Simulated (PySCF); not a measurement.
One of the candidates below gave these computed data.

All candidates are C7H7F.

* Dipole: 1.96 D [CAM-B3LYP/def2-SVPD]
* Triplet: lowest triplet excitation (Tamm–Dancoff): 4.13 eV [TDA CAM-B3LYP/def2-SVPD]
* Polarisability: 79.2 au [CAM-B3LYP/def2-SVPD]
* UV, strongest line: among the 8 lowest singlet transitions: S5 at 7.10 eV (175 nm, f = 0.709) [TDDFT CAM-B3LYP/def2-SVPD]
* Rotational structure: rotational constants A, B, C: 3.695, 1.777, 1.209 GHz [GFN2-xTB]
* UV, first state: lowest singlet excitation: 5.43 eV (228 nm, f = 0.011) [TDDFT CAM-B3LYP/def2-SVPD]

Electronic properties: PySCF, gas phase, density fitting. Levels stand in brackets. Geometry: GFN2-xTB; no solvent, vibrations or thermal averaging.

Task: Which candidate is it?
A. `Cc1cccc(F)c1`
B. `C#C[C@@H]1C[C@]12C[C@@H]2F`
C. `C#CC[C@@](C)(F)C#C`

Result: A. It is `Cc1cccc(F)c1`. Numbering: `[CH3:1][c:2]1[cH:3][cH:4][cH:5][c:6]([F:7])[cH:8]1`. Its formula, C7H7F, gives 4 degrees of unsaturation: 1 ring and 3 π bonds in the structure found (Kekulé form). By its constants the optimised geometry is an asymmetric top.

The others, at the same levels:
- `C#C[C@@H]1C[C@]12C[C@@H]2F` fails: its computed lowest singlet excitation is 6.40 eV (194 nm, f = 0.000) (against 5.43 eV), lowest triplet excitation (Tamm–Dancoff) is 5.35 eV (against 4.13 eV) and strongest line among the 8 lowest singlet transitions is S5 at 7.68 eV (161 nm, f = 0.046) (against S5 at 7.10 eV).
- `C#CC[C@@](C)(F)C#C` fails: its computed lowest singlet excitation is 6.33 eV (196 nm, f = 0.000) (against 5.43 eV), lowest triplet excitation (Tamm–Dancoff) is 5.37 eV (against 4.13 eV) and strongest line among the 8 lowest singlet transitions is S7 at 7.78 eV (159 nm, f = 0.025) (against S5 at 7.10 eV).

Each candidate is one conformer, not necessarily the lowest. Dipoles, sizes and rotational constants follow the conformer. The torsions of the flexible species, by atom-mapped SMILES:
- `[CH:1]#[C:2][CH2:3][C@@:4]([CH3:5])([F:6])[C:7]#[CH:8]`: C2–C3–C4–C5 60°

Cost: 3 timed runs behind this (TDDFT CAM-B3LYP/def2-SVPD; inputs of 15 atoms) needed 48 s to 1.7 min of wall time each, on one thread of Arm Neoverse N1 (where recorded). Some hosts were shared, so the times are rough.
